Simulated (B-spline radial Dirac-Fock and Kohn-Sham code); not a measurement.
Calculated with a radial atomic solver, using independent-particle rates on relativistic LDA orbitals of the hole state (multipoles up to L = 3, Coulomb Auger matrix elements, transition energies from Dirac-Fock). Free neutral atoms.

**Question.** Order these holes by fluorescence yield, smallest first.
A. Pu M4 (3d3/2)
B. Rb M4 (3d3/2)
C. Pu L3 (2p3/2)
D. Pm K (1s)
E. Lv L3 (2p3/2)

**Answer.** B (0.000145), A (0.0521), C (0.457), E (0.625), D (0.925).
